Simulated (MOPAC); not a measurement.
Se-H bond lengths (Å) of neutral closed-shell molecules, written as SMILES: in each the longest such bond at B3LYP-D3(BJ)/def2-TZVP (unnamed code), beside the same bond after optimisation at MNDO (MOPAC) from that structure, whose symmetry is kept, so that a structure may be a saddle point there. B3LYP-D3(BJ)/def2-TZVP serves to compare with and is no measurement.

The rows were drawn at random among computed neutral closed-shell members with both values; the withheld row is one of them. Species whose geometry shows other bonds than their SMILES are left out. Runs that failed or changed their bonding are left out, and none for the size of its difference.

```json
[
 {"species": "[SeH2] (H2Se)", "MNDO (MOPAC) (x)": "1.447", "B3LYP-D3(BJ)/def2-TZVP (y)": "1.470"},
 {"species": "C=C(C)C[SeH]", "MNDO (MOPAC) (x)": "1.454", "B3LYP-D3(BJ)/def2-TZVP (y)": "1.471"},
 {"species": "C(C)(C)C[SeH] [2-methylpropane-1-selenol]", "MNDO (MOPAC) (x)": "1.455", "B3LYP-D3(BJ)/def2-TZVP (y)": "1.471"},
 {"species": "OCCCC[SeH] [4-selanylbutan-1-ol]", "MNDO (MOPAC) (x)": "1.454", "B3LYP-D3(BJ)/def2-TZVP (y)": "1.472"},
 {"species": "[SeH]C1CCCC1 [cyclopentaneselenol]", "MNDO (MOPAC) (x)": "1.454", "B3LYP-D3(BJ)/def2-TZVP (y)": "1.472"}
]
```

**Question.** Fit a constant shift, y = x + a, and use it for CCC([SeH])[SeH], where MNDO (MOPAC) gives 1.456 Å.

**Answer.** The mean of y - x is a = 0.0184 Å, and the rows scatter about it by 0.0024 Å (root mean square). Prediction for CCC([SeH])[SeH]: 1.474 Å. It lies outside the range of the table, so the fit extrapolates. The length at B3LYP-D3(BJ)/def2-TZVP is 1.472 Å, so the fit misses by +0.002 Å, against -0.016 Å without it. The fit is meant for species like these alone.
